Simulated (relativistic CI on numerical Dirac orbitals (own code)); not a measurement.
**What each ingredient does to the levels of Bk79+**

Base calculation: Dirac-Coulomb-Breit CI, separate exchange-only KLI orbitals for each configuration, model QED, unscaled Slater integrals.

Configuration list (outside the closed core [Ne]): 3s²3p⁶, 3s²3p⁵3d, 3s3p⁶3d, 3s²3p⁵4s, 3s²3p⁵4p, 3s²3p⁵4d, 3s²3p⁵4f, 3s3p⁶4s, 3p⁶3d², 3p⁵3d³, 3p⁵3d²4s, 3p⁵3d²4p, 3p⁵3d²4d, 3p⁵3d²4f, 3p⁶3d4s, 3p⁵3d4s², 3p⁵3d4s4p, 3p⁵3d4s4d, 3p⁵3d4s4f. Double excitations out of closed p, d and f shells are left out; levels of such configurations are missing from the list, as are those of other unlisted configurations, and high levels can miss mixing partners.

The lowest level and the first level of each name with at least 55 % of one term (blank where a level has no safe partner in the second run):

| Level | Base (eV) | Shift (eV) |
| --- | --- | --- |
| 3s²3p⁶ ¹S0 | 0.00 | 0.00 |
| 3s²3p⁵3d ³P°0 | 339.24 | -0.51 |
| 3s²3p⁵3d ³P°1 | 357.07 | -0.51 |
| 3s²3p⁵3d ³F°4 | 623.27 | -0.51 |
| 3s²3p⁵3d ³D°3 | 647.21 | -0.51 |
| 3s²3p⁵3d ¹P°1 | 688.97 | -0.52 |
| 3s²3p⁵3d ³F°2 | 1683.00 | -0.51 |
| 3s3p⁶3d ³D1 | 2027.52 | -0.27 |
| 3s3p⁶3d ³D2 | 2038.19 | -0.27 |
| 3s3p⁶3d ³D3 | 2301.30 | -0.29 |
| 3s3p⁶3d ¹D2 | 2322.05 | -0.29 |
| 3p⁶3d² ³F2 | 4078.40 | -0.55 |
| 3p⁶3d² ³P0 | 4115.41 | -0.49 |
| 3p⁶3d² ³F3 | 4346.72 | -0.61 |
| 3p⁶3d² ¹G4 | 4366.35 | -0.58 |
| 3p⁶3d² ³P1 | 4370.85 | -0.57 |
| 3s²3p⁵4s ³P°2 | 4374.54 | -1.83 |
| 3s²3p⁵4s ¹P°1 | 4380.40 | -1.81 |
| 3p⁶3d² ³F4 | 4626.53 | -0.65 |
| 3p⁶3d² ¹S0 | 4676.53 | -0.56 |

At this charge energies of transitions that change n are usually good to better than 1 %, and those within a shell (Δn = 0) to a few per cent.

Problem. One thing was changed in a second run, which moved the levels as shown. Which?
A. one mean potential for all configurations
B. configuration mixing switched off
C. valence Slater integrals scaled by 0.9
D. Breit term removed
E. QED terms removed

Solution. A. One mean potential for all configurations. One potential for all configurations removes the relaxation of the orbitals, which moves whole configurations and changes the integrals a little.

LS names give the leading component of a level, which can be under half, so a name can repeat, a term be missing and a line seem to break the LS rules.

Timing: of two timed runs behind this, the shorter took 2.2 s of wall time and the longer 2.5 s, on one thread of Arm Neoverse N1. The hosts were shared, so the times are rough.
